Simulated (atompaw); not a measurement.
Building the PAW (atompaw) potential for Yb (PBE, scalar-relativistic).

atompaw 4.2.0.5 was run on this input:

```
Yb 70
GGA-PBE scalarrelativistic loggrid 2001 logderivrange -7 5 301
6 6 5 4 0 0
6 0 1
6 1 0
5 2 0
0 0 0
c
c
c
c
v
v
c
c
c
v
v
c
c
v
c
2
3.00 2.95 2.70 2.60
n
n
y
0.4
n
custom rrkj gramschmidtortho sinc
bessel
1.55
3.00
1.60
3.00
3.00
3.00
PWSCFOUT
UPFDX 0.0125d0 UPFXMIN -7.d0 UPFZMESH 70.d0
END
```

Command:

```bash
atompaw < Yb.input > Yb.log
```

The program printed (summary file):

```
Completed calculations for Yb (AE)

 Exchange-correlation type: GGA, Perdew-Burke-Ernzerhof

 Radial integration grid is logarithmic
 r0 =   9.7284957E-05 h =   6.8099470E-03   n =      2001 rmax =   8.0000000E+01

 Scalar relativistic calculation

 AEatom converged in  56 iterations
   nz     =  70.00
   delta  =       8.197748753891E-15

 All Electron Orbital energies:
  n  l      occupancy      energy
  1  0      2.0000000E+00 -4.5019817E+03
  2  0      2.0000000E+00 -7.6314985E+02
  3  0      2.0000000E+00 -1.7239284E+02
  4  0      2.0000000E+00 -3.4310749E+01
  5  0      2.0000000E+00 -4.5372737E+00
  6  0      1.0000000E+00 -6.8170251E-01
  2  1      6.0000000E+00 -6.7258340E+02
  3  1      6.0000000E+00 -1.4509717E+02
  4  1      6.0000000E+00 -2.5353917E+01
  5  1      6.0000000E+00 -2.5149617E+00
  6  1      0.0000000E+00 -4.0645064E-01
  3  2      1.0000000E+01 -1.1189095E+02
  4  2      1.0000000E+01 -1.3571232E+01
  5  2      0.0000000E+00 -4.7478085E-01
  4  3      1.4000000E+01 -7.1606593E-01

 Total energy
   Total                    :   -28119.12957608046054

 ---
 Completed calculations for Yb (SC)

 Exchange-correlation type: GGA, Perdew-Burke-Ernzerhof

 Radial integration grid is logarithmic
 r0 =   9.7284957E-05 h =   6.8099470E-03   n =      2001 rmax =   8.0000000E+01

 Scalar relativistic calculation

 SCatom converged in   3 iterations
   nz     =  70.00
   delta  =       1.657927681704E-17

 Valence Electron Orbital energies:
  n  l      occupancy      energy
   5  0      2.0000000E+00 -4.5372737E+00
   6  0      1.0000000E+00 -6.8170251E-01
   5  1      6.0000000E+00 -2.5149617E+00
   6  1      0.0000000E+00 -4.0645064E-01
   5  2      0.0000000E+00 -4.7478085E-01

 Total energy
   Total                    :   -28119.12957608673605
   Valence                  :     -640.14045306507410

 PAW parameters:
       lmax =            2
         rc =    3.0029675806369642
        irc =         1519
   rc_shape =    2.9623434316832293
    rc_vloc =    2.7113544412651214
    rc_core =    2.6027982735444657
   Vloc: truncated form - Vps(r)=A.sin(qr)/r for r<rc
   Projector type: RRKJ pseudization + Gram-Schmidt ortho.
   Sinc^2 compensation charge shape zeroed at   2.9623E+00

 Number of basis functions     6
 No.   n  nodes  l      Energy         Cp coeff         Occ
  1    5    4    0   -0.4537274E+01  0.1000000E+01  0.2000000E+01
  2    6    5    0   -0.6817025E+00  0.6679391E+00  0.1000000E+01
  3    5    3    1   -0.2514962E+01  0.1000000E+01  0.6000000E+01
  4    6    4    1   -0.4064506E+00  0.9178149E+00  0.0000000E+00
  5    5    2    2   -0.4747808E+00  0.1000000E+01  0.0000000E+00
  6  999    3    2    0.4000000E+00  0.2559823E+00  0.0000000E+00

 Eigenvalues of overlap operator (in the basis of projectors):
    1        7.88627499E-02
    2        2.40405784E-01
    3        4.53107325E-01
    4        3.43869332E+00
    5        8.14779251E+00
    6        1.48268222E+02

 Orbital leakage outside PAW augmentation regions
   orb  is_core?  %out_of_sphere
   1 0    T           0.00
   2 0    T           0.00
   3 0    T           0.00
   4 0    T           0.00
   5 0    F           0.11
   6 0    F          64.62
   2 1    T           0.00
   3 1    T           0.00
   4 1    T           0.00
   5 1    F           1.12
   6 1    F          87.54
   3 2    T           0.00
   4 2    T           0.00
   5 2    F          36.81
   4 3    T           0.52

 Summary of PAW energies
   Total valence energy     :   -640.13925594583191
   Smooth energy            :     13.98781670248806
   One center               :   -654.12707264832000
   Smooth kinetic           :     29.49020129675516
   Vloc energy              :     -2.94204436860236
   Smooth exch-corr         :    -14.68228751833526
   One-center xc            :   -570.57565615234944
```

The run took about 33 s on one core of a shared server CPU.
